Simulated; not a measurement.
Results of a calculation; reference values are marked as such.
Mean orbital radii <r> (bohr) of the astatine ion At14+, [Xe] 4f14 5d3, at several levels of relativity; Dirac values are averaged over j with weights 2j + 1. Spin-unpolarised spherical Kohn-Sham, PBE, point nucleus unless stated (finite: rms radius 5.5391 fm), a radial shooting solver on a logarithmic mesh with Libxc functionals. A level marked "c x" has the speed of light scaled by that factor and shares open shells by 2j + 1; other Dirac levels either fill j = l - 1/2 first or share by 2j + 1.

shell  non-rel.  scalar-rel.  Dirac, 2j+1 shares  Dirac, c x 0.85  change of magnitude, last against first (%)
2s      0.07474      0.06427             0.06355          0.05856                                       -21.65
2p      0.06309      0.05882             0.05815          0.05605                                       -11.15
3s       0.1873       0.1658              0.1652           0.1552                                       -17.16
3p       0.1780       0.1684              0.1671           0.1625                                        -8.72
3d       0.1548       0.1527              0.1527           0.1521                                        -1.79
4s       0.4056       0.3626              0.3625           0.3430                                       -15.45
4p       0.4069       0.3875              0.3857           0.3768                                        -7.41
4d       0.4075       0.4047              0.4049           0.4044                                        -0.77
4f       0.4049       0.4124              0.4129           0.4169                                        +2.97
5s       0.8387       0.7619              0.7625           0.7266                                       -13.37
5p       0.8738       0.8422              0.8393           0.8243                                        -5.66
5d       0.9592       0.9613              0.9623           0.9649                                        +0.59

Timing: 4 timed runs behind this took 0.13 to 0.22 s of wall time each, on one thread (processor not recorded).
